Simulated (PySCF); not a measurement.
C8H12 (charge -1 and doublet state).
Atom-mapped SMILES: `[CH3:1][CH:2]([CH3:3])[C-:4]1[CH:5][CH:6]=[CH:7][CH2:8]1` (hydrogens: H9, H10, H11 on C1; H12 on C2; H13, H14, H15 on C3; H16 on C5; H17 on C6; H18 on C7; H19, H20 on C8)

Cartesian coordinates in Å at the GFN2-xTB level; atoms count from 1:
```xyz
20
C8H12 angstrom
C      1.5265   -1.2672   -0.8814
C      1.1257    0.1439   -0.3998
C      1.9367    0.4691    0.8717
C     -0.3425    0.2875   -0.1980
C     -1.2008    1.1450   -0.8918
C     -2.5097    0.9845   -0.4279
C     -2.5336    0.0229    0.5730
C     -1.1485   -0.4997    0.7980
H      1.2581   -2.0035   -0.1267
H      2.6017   -1.3396   -1.0677
H      0.9951   -1.5113   -1.7992
H      1.4305    0.8586   -1.1791
H      3.0130    0.4096    0.6880
H      1.6956    1.4726    1.2168
H      1.6826   -0.2337    1.6627
H     -0.8886    1.8309   -1.6720
H     -3.3751    1.5287   -0.7929
H     -3.3964   -0.3234    1.1272
H     -1.0746   -1.6080    0.6418
H     -0.8008   -0.3560    1.8543
```

The hyperfine couplings belong to this conformer and change with its torsions.

Level of theory: UKS B3LYP, pcH-1 on C H, non-relativistic, mean-field spin-orbit, GIAO in PySCF 2.14.0. Whether the extra electron is bound in the gas phase wasn't checked; a finite basis holds it in any case. The geometry wasn't refined by DFT: couplings that depend on bond lengths, twists or pyramidal angles can differ widely from those at the functional's own minimum, by a factor of two or more for some ions and for spin on atoms past the first row. The SCF solution wasn't tested for stability.

Principal values of hyperfine tensors in MHz (contact and dipolar terms together), for some of the nuclei:

| atom | isotope | A1 | A2 | A3 |
| --- | --- | --- | --- | --- |
| H19 | 1H | 152.03 | 155.00 | 157.31 |
| H20 | 1H | 151.97 | 154.91 | 157.24 |
| C8 | 13C | -42.23 | -38.86 | -38.24 |
| C4 | 13C | 0.99 | 2.23 | 101.82 |
| C7 | 13C | 0.28 | 1.83 | 98.68 |
| H18 | 1H | -43.01 | -26.34 | -9.71 |
| C1 | 13C | 18.74 | 19.37 | 24.03 |
| C2 | 13C | -16.17 | -15.73 | -14.08 |

(1) Split each tensor into its isotropic and traceless parts, and turn a_iso into mT with g = 2.0027.

(2) What spin density at the nucleus of C2 lies behind its contact coupling (g_N = 1.40482)?

(3) C3 (13C, g_N = 1.40482) isn't in the table. Its spin density at the nucleus is 0.01805 bohr⁻³. What is its contact coupling?

(4) What first-order splitting does H19 cause when the field lies along A1, A2 or A3 of its tensor (g taken as isotropic, no quadrupole term)?

Answers

(1) a_iso is a third of the trace, T = A − a_iso, and a(mT) = a(MHz)/(g × 13.996).

| atom | a_iso (MHz) | a_iso (mT) | T1 | T2 | T3 |
| --- | --- | --- | --- | --- | --- |
| H19 | 154.78 | 5.522 | -2.75 | 0.22 | 2.53 |
| H20 | 154.71 | 5.519 | -2.73 | 0.21 | 2.53 |
| C8 | -39.78 | -1.419 | -2.45 | 0.91 | 1.53 |
| C4 | 35.01 | 1.249 | -34.02 | -32.79 | 66.81 |
| C7 | 33.60 | 1.199 | -33.32 | -31.76 | 65.08 |
| H18 | -26.35 | -0.940 | -16.66 | 0.02 | 16.65 |
| C1 | 20.71 | 0.739 | -1.97 | -1.34 | 3.32 |
| C2 | -15.33 | -0.547 | -0.84 | -0.41 | 1.24 |

(2) a_FC = 800.24 MHz bohr³ × g_N × ρ(0)/(2S). With a_FC = -15.33 MHz and 2S = 1, ρ(0) = -0.01364 bohr⁻³.

(3) By the same relation, a_FC = 20.3 MHz. Its full tensor has the principal values 18.43, 19.05, 23.39 MHz.

(4) 2 lines (I = 1/2), spaced by |A_i|/(g × 13.996): 5.42, 5.53, 5.61 mT along the axes of A1, A2 and A3.

The run took 87 s wall (with the writing of density and orbital grids) on an Arm Neoverse V2 with one thread, shared host, and the process peaked at 0.99 GiB of memory.

The SMILES draws the unpaired electron on C5; the largest computed Mulliken spin population is on C7 (0.41 against 0.09).
